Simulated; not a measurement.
Computed with an electronic-structure code on PBE0-D4/def2-TZVP structures; ΔE is electronic, products minus reactants. CBS: MP2 limit from def2 TZ/QZ plus the TZ coupled-cluster correction, frozen cores. Functionals use def2-TZVPP. Each species was taken in one conformer, which may not be the lowest.

`C[SiH2]C1=C[SiH2]1` + `BN[SiH](C)C` → `BN([SiH2]C)[SiH](C)C` + `C1=C[SiH2]1`  (ligand exchange at the Si–C bond)

```tsv
level	ΔE (kcal/mol)
PBE0-D4	-5.2
SCS-MP2/def2-QZVPP	-6.4
```

**Question.** What does CCSD(T)/CBS give? (An estimate is asked.)

**Answer.** Computed: -6.4 kcal/mol. The listed levels differ from it by 1.2, 0.0 kcal/mol.

Largest T1 diagnostic among the species: 0.013.

The D4 term adds −2.4 kcal/mol with B3LYP and −1.4 kcal/mol with PBE0; it sums over pairs of atoms, weighted by their polarisabilities, and B3LYP, whose exchange is more repulsive, gets the larger term. From PBE to PBE0 (25 % exact exchange), in def2-TZVPP and without D4, ΔE moves by −1.1 kcal/mol.

B3LYP here is the variant with VWN-RPA as its local correlation; programs differ in this.

CCSD(T)/CBS has its own doubt, a few kJ/mol and more with outer-core shells, so smaller differences from it don't rank the levels.

Wall times of runs on species here: PBE0-D4/def2-TZVP vibrational analysis (2 runs), 27 s to 3.4 min each. They ran on 2 to 4 threads of Arm Neoverse V2 or Intel Xeon at 2.7 GHz. Shared hosts; development build.
